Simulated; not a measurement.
Calculated with an electronic-structure code (gas phase, PBE0-D4/def2-TZVP geometries, no zero-point term in ΔE). CCSD(T)/CBS adds triple-zeta CCSD(T) − MP2 to the extrapolated MP2 energy (def2 sets, frozen cores). DFT in def2-TZVPP. B3LYP here is the variant with VWN-RPA as its local correlation; programs differ in this. def2 core potentials past Kr. For Ge, Sn outer-core shells are correlated without core-valence functions, which leaves a few kJ/mol of doubt a bond. Scalar relativity is left out up to krypton. One conformer a species, not always the lowest.

Consider the cleavage of the B–Sn bond: `[BH2][SnH2][CH2]F` + `O[SiH2][GeH3]` → `BO[SiH2][GeH3]` + `F[CH2][SnH3]`.

(1) Is it downhill or uphill in electronic energy at CCSD(T)/CBS, and by how much? (Estimate.)

(2) What do these levels give: r2SCAN-D4, B3LYP-D4, ωB97X-V, ωB97M-V, PBE, r2SCAN, MP2/def2-TZVPP, CCSD/def2-TZVPP, CCSD(T)/def2-TZVPP, MP2/def2-QZVPP, SCS-MP2/def2-QZVPP, HF/CBS(def2)? (Estimate.)

Largest T1 diagnostic among the species: 0.013.

## Answers

(1) Computed: Downhill: ΔE = -149.0 kJ/mol.

(2) Computed: r2SCAN-D4 -156.2, B3LYP-D4 -159.0, ωB97X-V -154.7, ωB97M-V -157.5, PBE -148.9, r2SCAN -155.8, MP2/def2-TZVPP -153.4, CCSD/def2-TZVPP -152.3, CCSD(T)/def2-TZVPP -153.2, MP2/def2-QZVPP -151.3, SCS-MP2/def2-QZVPP -152.8, HF/CBS(def2) -160.9 kJ/mol.

In def2-TZVPP, CCSD(T) changes the Hartree–Fock value by +6.6 kJ/mol (the triples alone add −0.9 kJ/mol) and MP2 changes it by +6.4 kJ/mol.

Wall times of runs on species here (8 to 11 atoms): PBE0-D4/def2-TZVPP single point (4 runs), 1.8 to 7 s each; wB97X-V/def2-TZVPP single point (4 runs), 4.5 to 14 s each; MP2/def2-QZVPP single point (4 runs), 11 to 38 s each; CCSD(T)/def2-TZVPP single point (4 runs), 44 s to 3.2 min each. They ran on 2 to 4 threads of Arm Neoverse V1 or Intel Xeon Platinum 8488C (where recorded). Some hosts were shared with other jobs. The program was a development build.
